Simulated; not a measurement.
Values are calculated unless marked as measured or tabulated.
All-electron atom: Ca XII in [He] 2s2 2p5 (the NIST ground configuration). Level of theory: non-relativistic Kohn-Sham, BP86, spin-unpolarised, spherical densities, point nucleus (a radial shooting solver on a logarithmic mesh with Libxc functionals).

Radial electron density D(r) = 4 pi r^2 rho(r):

r (bohr)  D(r) (e/bohr)
0.003129         0.5766
0.0035           0.7108
0.003914         0.8746
0.004378          1.074
0.004897          1.316
0.005477          1.609
0.006127          1.961
0.006853          2.383
0.007665          2.886
0.008642          3.528
0.009666          4.237
0.01081           5.063
0.01209           6.018
0.01353           7.110
0.01513           8.344
0.01692           9.718
0.01893           11.22
0.02117           12.84
0.02368           14.54
0.02649           16.28
0.02963           17.99
0.03314           19.59
0.03706           21.01
0.04146           22.14
0.04637           22.89
0.05186           23.20
0.05801           23.01
0.06489           22.33
0.07258           21.22
0.08118           19.81
0.09153           18.17
0.1024            16.77
0.1145            15.74
0.1281            15.28
0.1433            15.48
0.1602            16.33
0.1792            17.65
0.2005            19.14
0.2242            20.40
0.2508            21.04
0.2805            20.77
0.3138            19.43
0.3509            17.13
0.3925            14.12
0.4391            10.81
0.4911            7.633
0.5493            4.928
0.6144            2.881
0.6872            1.510
0.7686           0.7006
0.8597           0.2842
0.9694          0.09159
1.084           0.02678
1.213          0.006497
1.356          0.001279
1.517         0.0001994

D(r) has 2 maxima, at r = 0.0527, 0.257 bohr, and minima at 0.131 bohr, inside which lie 2.21 electrons.

The calculation behind this took 5.2 s of wall time on one thread (processor not recorded).
